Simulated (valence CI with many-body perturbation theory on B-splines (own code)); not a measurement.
# Forbidden lines of Bk LXXXII

Method: valence CI with perturbative core correlation (CI+MBPT): six valence electrons over a frozen Dirac-Fock core [Ne], a basis of 9 s, 9 p, 8 d, 6 f, 3 g, 1 h functions for each j, with the one-electron correlation potential Σ1, the two-electron term Σ2, the three-electron term Σ3, Breit, model QED; selected CI, second order for the rest, scaled by the run's own slope (own B-spline code, finite nucleus).

The last digits are not significant, and no measured levels were compared; by estimate large intervals hold to a few tenths of a per cent, small ones and those within an open d or f shell to about a per cent. Among the levels kept, up to 1400 cm⁻¹ of a level comes from second order outside the variational space, and about a tenth of that is noise between levels of different J, which matters for small intervals.

Lines 1 to 43 of 43 in falling wavelength, among levels below 2023.0 eV, chosen from the decays that carry over 1 % of a level's rate. Wavelengths and rates use the calculated energies. Electric multipoles are in the length gauge with retardation, E1 and E2 with the static RPA response of the core. M1 uses the relativistic operator with retardation. S is in atomic units (e²a₀⁴ for E2 and M2, e²a₀⁶ for E3), for M1 in squared Bohr magnetons. Weak lines are less certain than strong ones. Lines between different terms over intervals too small for the method are left out, as are lines whose strength nearly cancels.

Levels are named by their leading jj configuration (3d3/2^4 stands for four electrons in 3d with j = 3/2), which in mixed levels can hold well under half, so a name can repeat and another be missing. Letters in brackets count levels of one name in rising energy.

| λ vac (nm) | Upper | Lower | Type | A (s⁻¹) | S (a.u.) |
| --- | --- | --- | --- | --- | --- |
| 3377 | (3s^2 3p1/2^2 3p3/2 3d3/2) J=0 | (3s^2 3p1/2^2 3p3/2 3d3/2) J=1 | M1 | 8.15e-01 | 1.16e+00 |
| 92.43 | (3s^2 3p1/2^2 3p3/2 3d3/2) J=0 | (3s^2 3p1/2^2 3p3/2 3d3/2) J=2 | E2 | 4.16e-01 | 2.50e-04 |
| 43.82 | (3s^2 3p1/2^2 3p3/2^2) J=0 | (3s^2 3p1/2^2 3p3/2^2) J=2 | E2 | 2.44e+01 | 3.52e-04 |
| 4.559 | (3s^2 3p1/2^2 3p3/2 3d5/2) J=4 | (3s^2 3p1/2^2 3p3/2 3d3/2) J=3 | M1 | 1.16e+08 | 3.66e+00 |
| 4.421 | (3s^2 3p1/2 3p3/2^2 3d5/2) J=5 | (3s^2 3p1/2 3p3/2^2 3d3/2) J=4 | M1 | 1.22e+08 | 4.31e+00 |
| 3.561 | (3s^2 3p1/2^2 3p3/2 3d3/2) J=0 | (3s^2 3p1/2^2 3p3/2^2) J=2 | M2 | 1.01e+00 | 5.15e-11 |
| 0.9641 | (3s^2 3p1/2 3p3/2^2 3d5/2) J=4 [a] | (3s^2 3p1/2^2 3p3/2 3d5/2) J=3 | M1 | 6.18e+09 | 1.85e+00 |
| 0.9637 | (3s^2 3p1/2 3p3/2^2 3d5/2) J=3 [a] | (3s^2 3p1/2^2 3p3/2 3d5/2) J=3 | M1 | 2.57e+09 | 5.96e-01 |
| 0.9515 | (3s^2 3p1/2 3p3/2^2 3d5/2) J=4 [b] | (3s^2 3p1/2^2 3p3/2 3d5/2) J=3 | M1 | 1.48e+09 | 4.25e-01 |
| 0.9490 | (3s^2 3p1/2 3p3/2^2 3d5/2) J=5 | (3s^2 3p1/2^2 3p3/2 3d5/2) J=3 | E2 | 4.52e+08 | 3.42e-04 |
| 0.9459 | (3s^2 3p1/2 3p3/2^2 3d5/2) J=3 [a] | (3s^2 3p1/2^2 3p3/2 3d5/2) J=2 | M1 | 1.00e+10 | 2.20e+00 |
| 0.9425 | (3s^2 3p1/2 3p3/2^3) J=1 | (3s^2 3p1/2^2 3p3/2^2) J=0 | M1 | 6.69e+09 | 6.23e-01 |
| 0.9424 | (3s^2 3p1/2 3p3/2^2 3d3/2) J=2 [a] | (3s^2 3p1/2^2 3p3/2 3d3/2) J=1 | M1 | 2.98e+09 | 4.62e-01 |
| 0.9421 | (3s^2 3p1/2 3p3/2^2 3d3/2) J=2 [a] | (3s^2 3p1/2^2 3p3/2 3d3/2) J=3 | M1 | 2.59e+09 | 4.02e-01 |
| 0.9411 | (3s^2 3p1/2 3p3/2^2 3d5/2) J=2 [a] | (3s^2 3p1/2^2 3p3/2 3d5/2) J=1 | M1 | 1.11e+10 | 1.72e+00 |
| 0.9407 | (3s^2 3p1/2 3p3/2^2 3d3/2) J=0 | (3s^2 3p1/2^2 3p3/2 3d3/2) J=1 | M1 | 2.02e+10 | 6.24e-01 |
| 0.9371 | (3s^2 3p1/2 3p3/2^2 3d5/2) J=4 [a] | (3s^2 3p1/2^2 3p3/2 3d5/2) J=4 | M1 | 1.38e+10 | 3.79e+00 |
| 0.9371 | (3s^2 3p1/2 3p3/2^2 3d5/2) J=4 [a] | (3s^2 3p1/2^2 3p3/2 3d5/2) J=4 | E2 | 2.91e+08 | 1.69e-04 |
| 0.9367 | (3s^2 3p1/2 3p3/2^2 3d5/2) J=3 [a] | (3s^2 3p1/2^2 3p3/2 3d5/2) J=4 | M1 | 4.79e+09 | 1.02e+00 |
| 0.9367 | (3s^2 3p1/2 3p3/2^2 3d5/2) J=3 [a] | (3s^2 3p1/2^2 3p3/2 3d5/2) J=4 | E2 | 4.49e+08 | 2.02e-04 |
| 0.9348 | (3s^2 3p1/2 3p3/2^2 3d5/2) J=3 [b] | (3s^2 3p1/2^2 3p3/2 3d5/2) J=1 | E2 | 5.63e+08 | 2.51e-04 |
| 0.9348 | (3s^2 3p1/2 3p3/2^2 3d3/2) J=3 [a] | (3s^2 3p1/2^2 3p3/2 3d3/2) J=3 | M1 | 1.22e+10 | 2.59e+00 |
| 0.9342 | (3s^2 3p1/2 3p3/2^2 3d5/2) J=4 [b] | (3s^2 3p1/2^2 3p3/2 3d5/2) J=2 | E2 | 6.69e+08 | 3.83e-04 |
| 0.9339 | (3s^2 3p1/2 3p3/2^3) J=2 | (3s^2 3p1/2^2 3p3/2^2) J=0 | E2 | 4.13e+08 | 1.31e-04 |
| 0.9331 | (3s^2 3p1/2 3p3/2^2 3d3/2) J=2 [a] | (3s^2 3p1/2^2 3p3/2 3d3/2) J=2 | M1 | 1.08e+10 | 1.62e+00 |
| 0.9287 | (3s^2 3p1/2 3p3/2^2 3d3/2) J=4 | (3s^2 3p1/2^2 3p3/2 3d3/2) J=3 | M1 | 3.39e+09 | 9.06e-01 |
| 0.9287 | (3s^2 3p1/2 3p3/2^2 3d3/2) J=4 | (3s^2 3p1/2^2 3p3/2 3d3/2) J=3 | E2 | 1.07e+09 | 5.92e-04 |
| 0.9286 | (3s^2 3p1/2 3p3/2^2 3d5/2) J=1 [a] | (3s^2 3p1/2^2 3p3/2 3d5/2) J=2 | M1 | 1.38e+10 | 1.23e+00 |
| 0.9252 | (3s^2 3p1/2 3p3/2^2 3d5/2) J=4 [b] | (3s^2 3p1/2^2 3p3/2 3d5/2) J=4 | M1 | 2.40e+09 | 6.33e-01 |
| 0.9252 | (3s^2 3p1/2 3p3/2^2 3d5/2) J=4 [b] | (3s^2 3p1/2^2 3p3/2 3d5/2) J=4 | E2 | 6.41e+08 | 3.49e-04 |
| 0.9229 | (3s^2 3p1/2 3p3/2^2 3d5/2) J=3 [b] | (3s^2 3p1/2^2 3p3/2 3d5/2) J=3 | M1 | 2.21e+08 | 4.51e-02 |
| 0.9229 | (3s^2 3p1/2 3p3/2^2 3d5/2) J=5 | (3s^2 3p1/2^2 3p3/2 3d5/2) J=4 | M1 | 3.44e+09 | 1.10e+00 |
| 0.9229 | (3s^2 3p1/2 3p3/2^2 3d5/2) J=5 | (3s^2 3p1/2^2 3p3/2 3d5/2) J=4 | E2 | 9.67e+08 | 6.36e-04 |
| 0.9227 | (3s^2 3p1/2 3p3/2^3) J=1 | (3s^2 3p1/2^2 3p3/2^2) J=2 | M1 | 1.76e+10 | 1.53e+00 |
| 0.9227 | (3s^2 3p1/2 3p3/2^3) J=1 | (3s^2 3p1/2^2 3p3/2^2) J=2 | E2 | 1.10e+09 | 1.97e-04 |
| 0.9200 | (3s^2 3p1/2 3p3/2^2 3d3/2) J=4 | (3s^2 3p1/2^2 3p3/2 3d3/2) J=2 | E2 | 4.70e+08 | 2.49e-04 |
| 0.9144 | (3s^2 3p1/2 3p3/2^3) J=2 | (3s^2 3p1/2^2 3p3/2^2) J=2 | M1 | 1.06e+10 | 1.50e+00 |
| 0.9144 | (3s^2 3p1/2 3p3/2^3) J=2 | (3s^2 3p1/2^2 3p3/2^2) J=2 | E2 | 1.57e+09 | 4.49e-04 |
| 0.9126 | (3s^2 3p1/2 3p3/2^2 3d5/2) J=2 [a] | (3s^2 3p1/2^2 3p3/2 3d5/2) J=2 | M1 | 2.40e+09 | 3.39e-01 |
| 0.9066 | (3s^2 3p1/2 3p3/2^2 3d5/2) J=3 [b] | (3s^2 3p1/2^2 3p3/2 3d5/2) J=2 | M1 | 6.67e+08 | 1.29e-01 |
| 0.9066 | (3s^2 3p1/2 3p3/2^2 3d5/2) J=3 [b] | (3s^2 3p1/2^2 3p3/2 3d5/2) J=2 | E2 | 1.76e+08 | 6.74e-05 |
| 0.8982 | (3s^2 3p1/2 3p3/2^2 3d5/2) J=3 [b] | (3s^2 3p1/2^2 3p3/2 3d5/2) J=4 | M1 | 9.05e+09 | 1.70e+00 |
| 0.8982 | (3s^2 3p1/2 3p3/2^2 3d5/2) J=3 [b] | (3s^2 3p1/2^2 3p3/2 3d5/2) J=4 | E2 | 3.96e+08 | 1.45e-04 |

Time and hardware: the run behind this took 7.6 min (wall time) on one thread of Intel Xeon at 2.3 GHz. The host was shared, so the time is rough.
